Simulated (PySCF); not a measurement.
C₂H₆AlF, triplet, at a GFN2-xTB geometry (such geometries of metal compounds can be far from the true shape) (a higher spin typed on purpose: for a closed-shell molecule this is an excited state); MP2/STO-3G run with PySCF.

Starting point, a job that works:

The PySCF input:
```python
from pyscf import gto, scf, mp

mol = gto.M(
    atom='''
Al    0.19980914   -0.19312548    0.17540542
C     1.86426202   -0.01408556   -1.33131879
H     2.71149304   -0.59501172   -0.98260111
H     2.10194063    1.04149136   -1.40422681
H     1.47358845   -0.39396865   -2.26892868
C    -1.33990430   -0.49273228    1.79163399
H    -2.20356044   -0.94327075    1.31501834
H    -1.57520826    0.49218926    2.17972022
H    -0.91915931   -1.13736804    2.55602788
F    -0.81475103    0.78749742   -0.71524128
''',
    basis='sto-3g',
    spin=2,
    verbose=4,
)

mf = scf.UHF(mol)
mf.kernel()

pt = mp.MP2(mf)
pt.kernel()
print('E(MP2) = %.10f' % pt.e_tot)
```

It converges to -415.32766 Eh.

Edit:
```diff
-C    -1.33990430   -0.49273228    1.79163399
+C    -1.33990430   -0.49273228
```

Task: Predict the outcome of the edited job.

Result: The z coordinate of atom 6 was lost. The program stops before any SCF cycle: `ValueError: Coordinates error in C    -1.33990430   -0.49273228`.

Edit:
```diff
     basis='sto-3g',
-    spin=2,
+    spin=4,
 )
```

Task: Predict the outcome of the edited job.

Result: The spin was typed as 4, another state of the same parity. The run ends without an error, but with the wrong result: -415.10561 Eh against -415.32766 Eh for the correct input (139.3 kcal/mol). Signs: electrons (alpha, beta) 22, 18 in place of 21, 19; <S^2> 6.02 in place of 2.02; MP2 correlation energy -0.1160 Eh in place of -0.1475 Eh.

Edit:
```diff
     basis='sto-3g',
-    spin=2,
+    spin=3,
 )
```

Task: What does the program do after this edit?

Result: spin was given the multiplicity 2S+1, but PySCF reads 2S. The program stops before any SCF cycle: `RuntimeError: Electron number 40 and spin 3 are not consistent`.

Edit:
```diff
 mf = scf.UHF(mol)
+mf.max_cycle = 4
 mf.kernel()
```

Task: Predict the outcome of the edited job.

Result: max_cycle is too small for the SCF. The run doesn't converge: `SCF not converged.`.
